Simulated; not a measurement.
Input:

Input:
```yaml
crystal:
  periodic: [false, false, false]
  atoms:
    - {symbol: In, position_ang: [0.04760672, 0.00975966, 0.01744347]}
    - {symbol: H, position_ang: [-0.91292311, -1.59288608, -0.36161747]}
    - {symbol: H, position_ang: [-1.41980597, 1.11466267, -0.49311259]}
basis:
  gaussian:
    orbitals: def2-TZVPP
total_charge: -1
magnetization: {spin_polarized: false}
correlation: {method: ccsd_t, electrons: outside_noble_gas}
```

Problem. Which total energy does the run end on?

Solution. -190.45098 Eh (CCSD(T)/def2-TZVPP). The basis has 78 functions.
